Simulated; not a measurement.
Fm36+, 64 electrons, occupied as [Kr] 4d10 4f14 5s2 5p2.

Method: non-relativistic Kohn-Sham, TPSS, spin-polarised, spherical densities, point nucleus; open shells are filled with parallel spins first (spin-orbit coupling, left out, can overturn this in heavy ions); meta-GGA in the generalised Kohn-Sham scheme; relativity is left out, which matters for an element this heavy; computed with a radial shooting solver on a logarithmic mesh with Libxc functionals.

Energy parts (eV):
part                       energy
total                  -834625.32
kinetic                 834515.65
electron-nucleus      -1902614.98
Hartree                 245758.83
exchange-correlation    -12284.81

Orbitals (lengths in bohr, moments of r in powers of bohr; <r^-3> diverges for s and p1/2):
orbital  occ.  eigenvalue (eV)  <r^-3>       <r^4>
1s up       1        -120688.1       -   2.339e-07
1s down     1        -120687.4       -   2.339e-07
2s up       1        -22242.33       -  0.00003605
2s down     1        -22242.04       -  0.00003605
2p up       3        -21614.07   36520  0.00002224
2p down     3        -21613.47   36520  0.00002224
3s up       1        -6594.317       -    0.001120
3s down     1        -6593.925       -    0.001120
3p up       3        -6282.879    8456   0.0009627
3p down     3        -6282.332    8455   0.0009627
3d up       5        -5704.409    1554   0.0006018
3d down     5        -5703.849    1554   0.0006018
4s up       1        -2528.197       -     0.01931
4s down     1        -2527.330       -     0.01925
4p up       3        -2379.210    2341     0.01932
4p down     3        -2378.229    2342     0.01926
4d up       5        -2101.878   403.0     0.01869
4d down     5        -2100.816   403.4     0.01861
4f up       7        -1717.275   110.7     0.01565
4f down     7        -1716.232   110.8     0.01555
5s up       1        -1293.324       -      0.2050
5s down     1        -1285.533       -      0.2053
5p up       2        -1225.617   806.4      0.2195
5p down     0        -1217.966   808.9      0.2200
5d up       0        -1102.692   134.8      0.2493
5d down     0        -1095.442   135.1      0.2504
6s up       0        -791.4563       -       1.308
6s down     0        -788.8788       -       1.311

The highest occupied level is 5p up at -1225.6 eV. Spin moment in Bohr magnetons: 2. For comparison, the ionisation energy in NIST's Atomic Spectra Database is 1370 eV (theoretical). In exact Kohn-Sham theory the highest level is minus the ionisation energy, but local and semilocal functionals leave it too shallow, through self-interaction and a potential that decays too fast; potentials with the right tail come closer. The spin density at the nucleus is -2.599 e/bohr^3 (1s -1.021, 2s 0.528, 3s 0.942, 4s 0.117, 5s -3.164). Summed over all electrons, <r^2> = 5.426 bohr^2, which gives a Langevin (diamagnetic) susceptibility term of -4.3 x 10^-6 cm^3/mol. Virial ratio -V/T = 2.00013. The density falls to 0.001 e/bohr^3 at r = 1.31 bohr. The electron density at the nucleus is 7.244e+05 e/bohr^3.

Timing: the run behind this needed 0.24 s of wall time on one thread (processor not recorded).
